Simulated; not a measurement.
Reactions of `BC[SiH2][SiH3]`.

Calculated with an electronic-structure code (gas phase, PBE0-D4/def2-TZVP geometries, no zero-point term in ΔE). CCSD(T)/CBS is the MP2 limit (def2-TZVPP, def2-QZVPP) plus CCSD(T) − MP2 in def2-TZVPP, frozen cores. This one scheme is used for every species. Functionals use def2-TZVPP. B3LYP here is the variant with VWN-RPA as its local correlation; programs differ in this. def2 core potentials past Kr. For Se, Sn outer-core shells are correlated without core-valence functions, which leaves a few kJ/mol of doubt a bond. Scalar relativity is left out up to krypton. One conformer a species, not always the lowest.

```tsv
reaction	B3LYP-D4 (kcal/mol)	r2SCAN-D4 (kcal/mol)	ωB97M-V (kcal/mol)
`BC[SiH2][SiH3]` + H₂Se → `[SiH3][SiH2]C[SeH]` + BH₃	17.4	19.7	18.2
`BC[SiH2][SiH3]` + H–F → `BC[SiH2]F` + SiH₄	-32.7	-31.8	-33.7
`BC[SiH2][SiH3]` + `C[CH2][SnH2][F]` → `BC[SiH2]F` + `C[CH2][SnH2][SiH3]`	-22.5	-22.0	-23.8
`BC[SiH2][SiH3]` + HCl → `BC[SiH2]Cl` + SiH₄	-23.3	-22.8	-24.8
`BC[SiH2][SiH3]` + `C=C=N` → `BC[SiH2]N=C=C` + SiH₄	-16.6	-14.9	-16.8
`BC[SiH2][SiH3]` + `COC(=N)Cl` → `BOC(=N)Cl` + `CC[SiH2][SiH3]`	-31.3	-29.7	-31.0
```

(1) Give the CCSD(T)/CBS values in the same order. (An estimate is asked.)

Largest T1 diagnostic: 0.015, for `C=C=N`.

Answers

(1) The program gave: 16.8, -31.7, -23.9, -23.5, -16.0, -31.7 kcal/mol.

Wall-clock times of runs on species here (2 to 14 atoms): PBE0-D4/def2-TZVPP single point (16 runs), 0.15 to 6.5 s each on 2 to 4 threads, plus one NVIDIA H100 GPU for one of the runs; PBE0-D4/def2-TZVP vibrational analysis (14 runs), 1.2 s to 3.9 min each on 2 to 4 threads. They ran on various AMD EPYC and Arm Neoverse processors (where recorded). Some hosts and some GPUs were shared, and the program was a development build.
